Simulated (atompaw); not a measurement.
# How hard is this B (Z = 5) PAW (atompaw) potential?

- Element: boron (B)
- Generator: atompaw 4.2.0.5
- Type: PAW
- Functional: PBEsol
- Relativity: scalar-relativistic
- Frozen core: [He]
- Valence charge: 3
- Reference configuration: 2s2 2p1
- Partial waves: 2s (bound): rc 1.85 bohr; 2s channel at 0.55 Ry: rc 1.65 bohr; 2p (bound): rc 1.85 bohr; 2p channel at 0.1 Ry: rc 1.85 bohr
- Local potential: bessel scheme, radius 1.50 bohr
- Core correction: smooth core density matched at 1.75 bohr
- Augmentation charge: sinc compensation charge, radius 1.80 bohr; PAW radius 1.85 bohr; waves and projectors: custom rrkj gramschmidtortho

The pseudo-atom Hamiltonian at the reference potential is diagonalised in spherical Bessel functions j_l(qr) that vanish at 20 bohr, with q² up to the cutoff. All-electron valence levels (Ry): 2s -0.6880, 2p -0.2613.

Question: How do the lowest levels (Ry) of each channel move with the cutoff, and are there ghosts?

Answer:

| cutoff (Ry) | s #1 | p #1 | p #2 | d #1 | d #2 | f #1 | Σ f·Δε (mRy) |
| --- | --- | --- | --- | --- | --- | --- | --- |
| 8 | -0.6873 | -0.2109 | 0.0335 | 0.0669 | 0.1631 | 0.1130 | 52.0 |
| 10 | -0.6877 | -0.2339 | 0.0321 | 0.0669 | 0.1631 | 0.1130 | 28.1 |
| 12 | -0.6879 | -0.2483 | 0.0313 | 0.0669 | 0.1630 | 0.1130 | 13.3 |
| 15 | -0.6880 | -0.2582 | 0.0308 | 0.0669 | 0.1630 | 0.1130 | 3.3 |
| 18 | -0.6880 | -0.2604 | 0.0307 | 0.0669 | 0.1630 | 0.1130 | 1.0 |
| 21 | -0.6880 | -0.2611 | 0.0307 | 0.0669 | 0.1630 | 0.1130 | 0.3 |
| 25 | -0.6880 | -0.2613 | 0.0307 | 0.0669 | 0.1630 | 0.1130 | 0.1 |
| 30 | -0.6880 | -0.2613 | 0.0307 | 0.0669 | 0.1630 | 0.1130 | 0.1 |
| 400 | -0.6881 | -0.2613 | 0.0307 | 0.0669 | 0.1630 | 0.1130 | 0.0 |

Result: no extra level below or beside the all-electron valence levels (s, p, d, f tested); 10 mRy is reached at 15 Ry and 1 mRy at 21 Ry.

Run time: the atompaw run behind this took 0.52 s (wall time) on one thread (processor not recorded).
